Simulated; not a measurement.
`S=C[SiH2]Br` + HCl → `Cl[SiH2]Br` + `C=S`  (ligand exchange at the Si–C bond)

Computed with an electronic-structure code on PBE0-D4/def2-TZVP structures; ΔE is electronic, products minus reactants. CCSD(T)/CBS adds triple-zeta CCSD(T) − MP2 to the extrapolated MP2 energy (def2 sets, frozen cores). This one scheme is used for every species. Functionals use def2-TZVPP. B3LYP here is the variant with VWN-RPA as its local correlation; programs differ in this. HSE06 is defined as in plane-wave codes. For Br outer-core shells are correlated without core-valence functions, which leaves a few kJ/mol of doubt a bond. Scalar relativity is left out up to krypton. One conformer a species, not always the lowest.

```tsv
level	ΔE (kcal/mol)	difference from CCSD(T)/CBS
PBE-D4	-20.8	1.2
BLYP-D4	-21.0	1.0
B97M-V	-23.0	-1.0
PBE0-D4	-21.8	0.2
r2SCANh-D4	-22.5	-0.5
HSE06-D4	-21.8	0.2
ωB97X-V	-22.8	-0.8
ωB97M-V	-22.7	-0.7
B2PLYP	-22.6	-0.6
PBE-QIDH	-22.5	-0.5
B3LYP	-22.9	-0.9
r2SCAN0	-23.1	-1.1
BHLYP	-24.0	-2.0
CAM-B3LYP	-23.1	-1.1
CCSD(T)/def2-SVP	-20.6	1.4
MP2/CBS(def2)	-22.5	-0.5
CCSD(T)/CBS	-22.0	0
```

(1) What do rigid-rotor, harmonic-oscillator terms from PBE0-D4/def2-TZVP frequencies (298.15 K, 1 bar) make of the CCSD(T)/CBS value? (An estimate is asked.)

Largest T1 diagnostic among the species: 0.016.

## Answers

(1) The program gave: ΔZPE = +2.2 kcal/mol, ΔH = -20.5 kcal/mol, ΔS = 1 J/(mol·K), ΔG = -20.5 kcal/mol. Modes under 50 cm⁻¹ make the entropy rough.

The D4 term adds +1.0 kcal/mol with B3LYP and +0.6 kcal/mol with PBE0; it sums over pairs of atoms, weighted by their polarisabilities, and B3LYP, whose exchange is more repulsive, gets the larger term. Leaving LDA and LC-ωPBE aside and taking each functional with its dispersion term where it has one, the values, not all of them listed here, spread over 2.6 kcal/mol, from BHLYP-D4 to revPBE-D4. LDA lies +1.5 kcal/mol from PBE without D4. At CCSD(T), def2-SVP lies +1.4 kcal/mol from the extrapolated value and def2-TZVPP +0.6 kcal/mol.

CCSD(T)/CBS has its own doubt, a few kJ/mol and more with outer-core shells, so smaller differences from it don't rank the levels.

Wall times of runs on species here (2 to 7 atoms): CCSD(T)/def2-SVP single point (4 runs), 0.1 to 6 s each; PBE-D4/def2-TZVPP single point (4 runs), 0.25 to 3.9 s each; r2SCANh-D4/def2-TZVPP single point (4 runs), 0.6 to 10 s each; HSE06-D4/def2-TZVPP single point, 2.8 s; wB97M-V/def2-TZVPP single point (4 runs), 0.8 to 20 s each; PBE0-D4/def2-TZVP vibrational analysis (4 runs), 1.5 s to 3 min each. They ran on 2 threads of Arm Neoverse V1 (where recorded). Some hosts were shared, so the times are rough. The program was a development build.
